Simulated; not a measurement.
A set of 12 reactions (hydrogenolysis), with CCSD(T)/CBS values in kJ/mol:

| reaction | ΔE |
| --- | --- |
| `CCCCCCCC=O` + H₂ → `CCCC=O` + `CCCC` | -62.8 |
| `N#CC[SeH]` + H₂ → `CC#N` + H₂Se | -84.2 |
| `[CH3][Zn][CH2]Cl` + H₂ → `Cl[CH2][ZnH]` + CH₄ | -34.5 |
| `O[CH2][SnH2][SH]` + H₂ → `O[CH2][SnH3]` + H₂S | 57.5 |
| `C=COCCCC` + H₂ → `C=COCCC` + CH₄ | -68.0 |
| `[CH3][SnH2][AlH2]` + H₂ → `[CH3][SnH3]` + `[AlH3]` | 27.1 |
| `BC(F)[SiH2]F` + H₂ → `BC(F)[SiH3]` + H–F | 110.2 |
| `N[SiH](Cl)[GeH2][F]` + H₂ → `N[SiH](Cl)[GeH3]` + H–F | 23.5 |
| `C[Si](S)(Cl)C=O` + H₂ → `C[SiH](S)C=O` + HCl | 84.6 |
| `CC1(C)CC1` + H₂ → `CC1CC1` + CH₄ | -55.7 |
| `CSB(F)[SiH3]` + H₂ → `CSB[SiH3]` + H–F | 86.7 |
| `F[SiH2]B[SiH3]` + H₂ → `[SiH3]B[SiH3]` + H–F | 105.9 |

Isolated molecules relaxed with PBE0-D4/def2-TZVP; ΔE leaves out vibrations. CCSD(T)/CBS adds triple-zeta CCSD(T) − MP2 to the extrapolated MP2 energy (def2 sets, frozen cores). This one scheme is used for every species. Functionals use def2-TZVPP. B3LYP here is the variant with VWN-RPA as its local correlation; programs differ in this. def2 core potentials past Kr. For Ge, Se, Sn outer-core shells are correlated without core-valence functions, which leaves a few kJ/mol of doubt a bond. Scalar relativity is left out up to krypton. One conformer a species, not always the lowest.

Task: Give the mean, mean absolute and largest difference (level minus CCSD(T)/CBS, kJ/mol) for: PBE-D4, B3LYP-D4, ωB97X-V, ωB97M-V, PBE, PBE0, B3LYP, MP2/def2-TZVPP, SCS-MP2/def2-TZVPP, CCSD(T)/def2-TZVPP, MP2/def2-QZVPP, HF/CBS(def2), MP2/CBS(def2), CCSD/CBS(def2). (An estimate is asked.)

Result: the program gave:
```
             level   mean  mean absolute  largest
            PBE-D4    0.6            3.5     -7.9
          B3LYP-D4   -0.3            5.5     11.6
           ωB97X-V   -1.4            5.6    -11.5
           ωB97M-V   -0.7            5.0    -10.4
               PBE   -4.0            5.8    -11.7
              PBE0   -7.2            7.2    -13.4
             B3LYP   -7.6           11.2    -21.2
    MP2/def2-TZVPP    3.4            3.8      7.4
SCS-MP2/def2-TZVPP   -0.2            4.1     -9.8
CCSD(T)/def2-TZVPP   -2.6            3.2    -10.5
    MP2/def2-QZVPP    5.0            5.0      9.4
      HF/CBS(def2)  -15.6           20.2    -31.9
     MP2/CBS(def2)    5.9            5.9     11.9
    CCSD/CBS(def2)   -3.7            3.7     -6.2
```

The largest T1 diagnostic in the set is 0.015, for `CSB[SiH3]` (customary mark 0.02).

CCSD(T)/CBS is a level of theory with its own doubt, and the functionals carry their triple-zeta basis error, so these figures describe this set and don't rank the functionals.

Wall-clock times of runs on species here (2 to 25 atoms): PBE-D4/def2-TZVPP single point (32 runs), 0.1 to 11 s each on 2 to 4 threads, plus one NVIDIA H100 GPU for 3 of the runs; CCSD(T)/def2-QZVPP single point (8 runs), 0.15 to 35 s each on 2 to 4 threads; MP2/def2-QZVPP single point (22 runs), 3.5 to 35 s each on 2 to 4 threads, plus one NVIDIA H100 GPU for 4 of the runs; CCSD(T)/def2-TZVPP single point (30 runs), 0.1 s to 13 min each on 2 to 4 threads, plus one NVIDIA H100 GPU for 4 of the runs. They ran on various AMD EPYC, Arm Neoverse and Intel Xeon processors (where recorded). Some hosts and some GPUs were shared with other jobs. The program was a development build.
